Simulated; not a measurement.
Species: Ra65+. Configuration: [Ar] 3d5. Method: scalar-relativistic Kohn-Sham, LB94 model potential, spin-polarised, spherical densities, finite nucleus; open shells are filled with parallel spins first (spin-orbit coupling, left out, can overturn this in heavy ions); Fermi nuclear charge, rms radius 5.7211 fm; computed with a radial shooting solver on a logarithmic mesh with Libxc functionals.

Normalised radial functions P(r) = r R(r), r in bohr:

```
   r/bohr * 2p up, o 3d up, + 3d down (the largest magnitude, 4.09, reaches the edge; | marks zero, & curves that meet)
0.0007065 &
0.0008769 &
 0.001088 &*
 0.001351 &*
 0.001676 &*
 0.002081 &*
 0.002562 & *
 0.003179 &  *
 0.003946 &   *
 0.004897 &     *
 0.006078 &       *
 0.007543 &          *
 0.009362 &              *
  0.01162 |&                  *
  0.01442 |&                        *
   0.0179 | &                             *
  0.02221 |   &                                   *
  0.02757 |     &                                        *
  0.03394 |        &                                          *
  0.04212 |             &                                        *
  0.05228 |                  &                                 *
  0.06489 |                         &                    *
  0.08053 |                               &   *
  0.09995 |                       *            &
    0.124 |             *                      &
    0.154 |     *                          &
   0.1911 | *                      &
   0.2371 *              &
   0.2943 *      &
   0.3653 *  &
   0.4533 *&
```

2p up: eigenvalue -20893 eV, 0 radial nodes, <r> = 0.0560 bohr, 90 % of the charge inside 0.0913 bohr. 3d up: eigenvalue -7456.1 eV, 0 radial nodes, <r> = 0.137 bohr, 90 % of the charge inside 0.210 bohr. 3d down (empty): eigenvalue -7421.1 eV, 0 radial nodes, <r> = 0.137 bohr, 90 % of the charge inside 0.210 bohr.

Run time: the calculation behind this took 0.24 s on one thread (processor not recorded).
